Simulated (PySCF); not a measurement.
Bonds (- single, = double, # triple, : aromatic): C1-C2, C2-O3, O3-C4, C4=O5, C4-C6, C6-F7, C6-F8, C6-C9, C9=O10, C9-O11, O11-C12, C12-C13. C1 carries H14, H15, H16; C2 carries H17, H18; C12 carries H19, H20; C13 carries H21, H22, H23.

Relativity neglected, single conformer, one averaged value for each set of equivalent atoms, in vacuum. J: B3LYP/pcJ-1 (spin–dipole term only in couplings to heteroatoms); σ from GIAO-HF/pcSseg-1; geometry: PBE0-D3(BJ)/def2-SVP; PySCF.

**Question.** List the cross peaks expected in HSQC, COSY and HMBC spectra.

**Answer.** 

HSQC (one-bond C–H):
| δH | δC | 1J(C,H) (Hz) |
| --- | --- | --- |
| 4.04 (H17/H18/H19/H20) | 58.0 (C2/C12) | 153 |
| 1.46 (H14/H15/H16/H21/H22/H23) | 15.6 (C1/C13) | 135 |

COSY cross peaks (|J| ≥ 2 Hz):
| δH | δH | abs. J (Hz) | bonds |
| --- | --- | --- | --- |
| 4.04 (H17/H18/H19/H20) | 1.46 (H14/H15/H16/H21/H22/H23) | 8.1 | 3 |

HMBC (two and three bonds, |J| ≥ 2.5 Hz):
| δH | δC [abs. J in Hz] |
| --- | --- |
| 4.04 (H17/H18/H19/H20) | 169.7 (C4/C9) [3.8] |
| 1.46 (H14/H15/H16/H21/H22/H23) | 58.0 (C2/C12) [3.4] |

Referencing at the same level of theory: 1H (31.69 ppm) and 13C (190.85 ppm) against TMS.

Common functionals overestimate the size of one-bond C–F couplings by tens of Hz; these are unscaled. Unscaled 3J(H,H) at this level run about 10 % above measured values. Shifts are as computed. Against solution values, carbons near 30 ppm lie about -0 ppm off and those near 130 ppm about +7 ppm (rms about the fit 1.9 ppm; single classes can miss by 10 ppm). Of 1328 compounds with measured shifts, 309 miss one by over three times the rms of a fit or turn the order of signals round; such compounds aren't used in these exercises. Signals without a measured value on file couldn't be tested in this way.

Wall-clock times with 23 atoms in the input: HF/pcSseg-1 NMR shielding, 26 s; B3LYP/pcJ-1 indirect spin-spin coupling, 2.7 min. They ran on 2 threads of Intel Xeon Platinum 8488C. Each time covers all that its run computed. The hosts were shared, so the times are rough.
